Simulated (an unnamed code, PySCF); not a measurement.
Gas-phase reaction in SMILES: C[SiH](C)[SiH3] → [CH2-][SiH](C)[SiH3] + H+
Structures are relaxed separately at B3LYP-D3(BJ)/def2-TZVP in the unnamed code, one conformer each, not searched for the lowest. Frequencies are from the unnamed code or PySCF.
Geometry of the first species:
```xyz
14

C     -1.3398     1.3758    -0.7059
Si    -0.5656    -0.0053     0.3121
C     -1.1060    -1.6886    -0.3340
Si     1.7746     0.1666     0.2569
H     -2.4300     1.3125    -0.6780
H     -1.0258     1.3122    -1.7499
H     -1.0498     2.3574    -0.3272
H     -1.0044     0.1331     1.7279
H     -0.7861    -1.8289    -1.3687
H     -0.6795    -2.4973     0.2620
H     -2.1937    -1.7842    -0.3022
H      2.2326     1.4797     0.7792
H      2.2712     0.0351    -1.1384
H      2.4142    -0.9010     1.0681
```
Charge 0, spin multiplicity 1.

Quantity: gas-phase deprotonation energy (enthalpy at 298 K, with B3LYP-D3(BJ) rigid-rotor harmonic-oscillator terms), in kJ/mol. Correlated levels leave the core frozen unless marked. No spin-orbit coupling. No relativistic terms. Anions need diffuse functions: aug- sets have them; def2-D sets add few; the other sets have none. CBS marks a two-point X^-3 extrapolation of the correlation energy; Hartree-Fock from the larger set.

```csv
level,program,gas-phase deprotonation energy (kJ/mol),minus last row
SVWN5/def2-TZVPD,unnamed code,1554.0,-51.9
BLYP-D4/def2-TZVPD,unnamed code + dftd4,1581.8,-24.1
r2SCAN-D3(BJ)/def2-TZVPD,unnamed code + dftd3,1604.3,-1.6
PBE0/STO-3G,unnamed code,2148.4,542.5
r2SCAN0/def2-TZVPD,unnamed code,1614.2,8.3
CAM-B3LYP-D3(BJ)/def2-TZVPD,unnamed code + dftd3,1611.5,5.6
LC-wPBE-D4/def2-TZVPD,unnamed code + dftd4,1628.3,22.4
MP2/aug-cc-pV(D+d)Z,unnamed code,1593.5,-12.4
RI-MP2/cc-pV(T+d)Z,unnamed code,1621.1,15.2
SCS-MP2/6-31G*,unnamed code,1675.6,69.7
CCSD/6-31G*,unnamed code,1678.8,72.9
CCSD/aug-cc-pV(Q+d)Z,unnamed code,1618.8,12.9
CCSD(T)/6-31G*,unnamed code,1672.3,66.4
CCSD(T)/cc-pVTZ,unnamed code,1629.2,23.3
"CCSD(T)/CBS(aug-cc-pV(T+d)Z,aug-cc-pV(Q+d)Z)",unnamed code,1605.9,0.0
```
